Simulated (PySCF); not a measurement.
## Two-component Hartree-Fock for Am⁷⁴⁺ (americium, charge +74)

Start: [Ar] 3d3; 3d3/2 filled at m_j = -1/2, +1/2, +3/2. Calculated with PySCF 2.14 in an uncontracted even-tempered set (15 s from 28 bohr⁻², ratio 2.8; 13 p from 37 bohr⁻², ratio 2.8; 8 d from 37 bohr⁻², ratio 2.8; 3 f from 120 bohr⁻², ratio 3): generalised Hartree-Fock with the X2C-1e Hamiltonian and a Gaussian nucleus; one run each with spin-orbit coupling (SO) switched off, then screened by Boettger's factors.

```csv
spinor shell,electrons,"ε, spin-free (eV)","ε, screened SO (eV)",weight of nominal j (screened SO),"rms radius, screened SO (bohr)"
1s1/2,2,-131923.1,-131817.2,1.000,0.0145
2s1/2,2,-29942.9,-29904.0,1.000,0.0585
2p1/2,2,-25731.3,-29110.9,1.000,0.0489
2p3/2,4,-25731.3,-24541.2,1.000,0.0585
3s1/2,2,-11497.7,-11485.3,1.000,0.145
3p1/2,2,-10281.8,-11175.8,1.000,0.137
3p3/2,4,-10281.8,-9955.6,1.000,0.155
3d3/2,3,-9452.8,-9579.5,1.000,0.131
```

```tsv
quantity	spin-free	screened SO
E (hartree)	-24001.05691	-24117.61290
M_J	3/2	3/2
⟨J²⟩	6.750	3.752
⟨L²⟩	12.000	7.532
⟨S²⟩	3.750	2.163
```

Each row is a mean over spinors that exchange with the open shell spreads.

Breit and QED terms are absent; they matter most for the inner s and p1/2 levels.

Densities and radii are taken from the X2C orbitals without a picture-change correction, which distorts them close to the nucleus.

Without spin-orbit coupling the j labels of p, d and f shells carry no meaning; the spin-free column gives the mean over the occupied spinors of each nl shell, and its ⟨J²⟩ belongs to a mixture of degenerate components.

Cost: of two timed runs behind this, the shorter took 4.3 s of wall time and the longer 13 s, on one thread of Intel Xeon Platinum 8375C. The hosts were shared with other jobs, which can slow a run. Work shared with other runs, such as the integrals, isn't counted.
